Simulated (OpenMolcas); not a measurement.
## Rn6+: effect of the level shift or regulariser

```
Program             : OpenMolcas 26.06
Basis               : ANO-RCC [11s10p9d6f4g]
Scalar Hamiltonian  : DKH2, point nucleus
Active space        : 2 electrons in 8 orbitals (6s 6p 7s 7p)
State averaging     : 2S+1 = 3 even, 3 roots; 2S+1 = 1 even, 7 roots; 2S+1 = 3 odd, 3 roots; 2S+1 = 1 odd, 3 roots
Spin-orbit coupling : RASSI with atomic mean-field integrals over the reference wave functions, term energies averaged over their components
```

Methods on the same reference wave functions:
A. CASSCF
B. MS-CASPT2, IPEA 0.25 Eh, imaginary shift 0.1 Eh (closed shells correlated: 5d)
C. MS-CASPT2, IPEA 0.25 Eh, real shift 0.2 Eh (closed shells correlated: 5d)

Energies in cm-1 above 6s2 1S0.

```tsv
Level	A	B	C
6s2 1S0	0.0	0.0	0.0
6s 6p 3P* 0	101296	107710	107650
6s 6p 3P* 1	109865	114460	114400
6s 6p 3P* 2	143699	150110	150050
6s 6p 1P* 1	179805	170360	170360
6p2 3P0	246910	247150	247120
6p2 3P1	277506	279880	279840
6p2 1D2 [51 %]	285109	280310	280850
```

Between B and C the level of the table that moves most is 6p2 1D2 [51 %], by 540 cm-1 (lowest in B, highest in C). Moves below CASPT2's spread within the term are not significant.

The lowest spin-free term lies below A's lowest term by 0.444 hartree in B, 0.443 hartree in C.

CASPT2 does not keep the components of a term degenerate, so their means are used; among the terms shown or strongly mixed into the levels shown the widest spread is 310 cm-1 (6p2 1D, B). Over all roots computed the reference weight is 0.87 to 0.95 in B, 0.90 to 0.95 in C; the roots of lowest weight are the least certain, and an intruder state may touch them. Active for correlation alone: 7p 7s; no level in the range computed is led by a configuration that fills them, so any true level of that kind is missing. The ¹D term of p² mixes with s d, which this space lacks. Spin-orbit splittings of 6p shells tend to come out small when the coupling is added on scalar orbitals. Levels of configurations outside the active space are missing. Levels that lie high or do not pair safely by name in every column are left out.

A share in square brackets marks a mixed level and gives the weight of the term that names it, the lowest over the columns. * marks odd parity.

Cost: 3 timed runs behind this needed 40 s to 1.8 min of wall time each, on one thread of Intel Xeon Platinum 8488C (Sapphire Rapids). Launch command: `OMP_NUM_THREADS=1 MOLCAS_MEM=2252 MOLCAS_PROJECT=a pymolcas a.inp > a.log`. The hosts were shared with other jobs.
